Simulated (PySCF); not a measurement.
BiCl2, charge +1, singlet, geometry from GFN2-xTB (such geometries of metal compounds can be far from the true shape) (core potentials on Bi).

The PySCF input:
```python
from pyscf import gto, scf, dft, solvent

mol = gto.M(
    atom='''
Bi    0.30241165    0.06957702    0.36408740
Cl    0.54943224    0.17443041   -2.02413652
Cl   -2.02591265   -0.51412999    0.24653333
''',
    basis='def2-svp',
    ecp={'Bi': 'def2-svp'},
    charge=1,
    verbose=4,
)

mf = dft.RKS(mol)
mf.xc = 'm062x'
mf = mf.PCM()
mf.with_solvent.method = 'IEF-PCM'
mf.with_solvent.eps = 78.3553
mf.with_solvent.vdw_scale = 1.1
mf.kernel()
```

### Question
What does this run give for the total energy, HOMO energy, Mulliken (on the basis functions themselves) charges in atom order?

### Answer

| Item | Result |
|---|---|
| total energy | -1134.4781 Eh |
| HOMO energy | -10.70 eV |
| Mulliken (on the basis functions themselves) charges in atom order | Bi1 1.63, Cl2 -0.32, Cl3 -0.32 |
